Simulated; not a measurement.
Bonds to the group Y in Y-Te(OH). Isolated molecules, 0 K electronic values unless said otherwise. Each species was relaxed from one start; no search for lower structures was made at this level. In the def2 sets, heavy atoms carry core potentials. Strings in code marks are SMILES.

The HOMO from two functionals at the same geometries (B3LYP-D3(BJ)/def2-SVP), both: PBE-D3(BJ)/def2-TZVP and CAM-B3LYP-D3(BJ)/def2-TZVP.

| species | PBE-D3(BJ)/def2-TZVP (eV) | CAM-B3LYP-D3(BJ)/def2-TZVP (eV) |
|---|---|---|
| Y = methyl (`[Te](O)C` (C–Te–O–H torsion 91°)) | -4.94 | -7.32 |
| Y = isopropyl (`[Te](O)C(C)C` (C–C–Te–O torsion -42°, C–Te–O–H torsion 94°)) | -4.90 | -7.26 |
| Y = 2,2,2-trifluoroethyl | -5.40 | -7.84 |
| Y = but-3-enyl | -4.98 | -7.35 |

Over these rows, drawn at random from the members with no instability flagged (it was tested for open shells, ions and some series alone), PBE minus CAM-B3LYP-D3(BJ): mean +2.39 eV, from +2.36 eV to +2.44 eV.
